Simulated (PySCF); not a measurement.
Work out the structure from these simulated measurements.

Formula: C9H11InO2.

* NMR, other nuclei: isotropic shieldings of nuclei other than C and H, by class: 15 (2 O) ppm [GIAO KT2/pcSseg-1 (def2-TZVP on In)]
* Dipole: 1.77 D [PBE0/def2-SVPD]
* 13C NMR: chemical shifts (computed TMS as zero) by class: 169.7 (2 C), 130.8 (2 C), 120.4 (1 C), 119.9 (2 C), -5.9 (2 C) ppm [GIAO KT2/pcSseg-1 (def2-TZVP on In)]
* UV, first state: lowest singlet excitation: 3.70 eV (335 nm, f = 0.072) [TDDFT PBE0/def2-SVPD]
* 1H NMR: chemical shifts (computed TMS as zero) by class: 7.08 (2 H), 6.94 (2 H), 6.58 (1 H), 0.07 (6 H) ppm [GIAO KT2/pcSseg-1 (def2-TZVP on In)]
* Rotational structure: rotational constants A, B, C: 1.572, 0.348, 0.335 GHz [PBE0-D3(BJ)/def2-SVP]

The electronic properties come from PySCF, for the isolated species, density fitting. Levels stand in brackets. One conformer (not necessarily the lowest) at the PBE0-D3(BJ)/def2-SVP geometry, without solvent, vibrations or thermal averaging. Atoms past krypton carry effective core potentials; spin–orbit coupling is left out. Each NMR value is the plain mean over a class of atoms that symmetry, rotation or inversion makes alike.

Question: Give a SMILES that accounts for the data.

Answer: 9 carbons fall into 5 classes; from least to most shielded: carbon bonded to 2 C and O (169.7 ppm, 2 C), carbon bonded to 2 C and H (130.8 ppm, 2 C), carbon bonded to 2 C and H (120.4 ppm), carbon bonded to 2 C and H (119.9 ppm, 2 C), carbon bonded to In and 3 H (-5.9 ppm, 2 C). Hydrogen classes from least to most shielded: 2 H on 2 like atoms (carbon bonded to 2 C and H) (7.08 ppm), 2 H on 2 like atoms (carbon bonded to 2 C and H) (6.94 ppm), 1 H on a carbon bonded to 2 C and H (6.58 ppm), 6 H on 2 like atoms (carbon bonded to In and 3 H) (0.07 ppm). The other shieldings belong to: 15 ppm, oxygen bonded to C and In. By its constants the optimised geometry is an asymmetric top. Structure: InMe2(trop), `[CH3][In]1([CH3])[O]c2cccccc2=[O]->1`. The assignments are read from this structure; whether some other isomer fits the data as well wasn't checked. NMR values of atoms bound to In lack the spin–orbit term that these neighbours bring.

Wall-clock times with 23 atoms in the input: KT2/pcSseg-1 In:def2-TZVP NMR shielding, 42 s; TDDFT PBE0/def2-SVPD, 62 s; PBE0-D3(BJ)/def2-SVP geometry optimisation, 2.4 min. They ran on 2 threads of AMD EPYC 9R45. Each time covers all that its run computed. The hosts were shared with other jobs, which can slow a run.
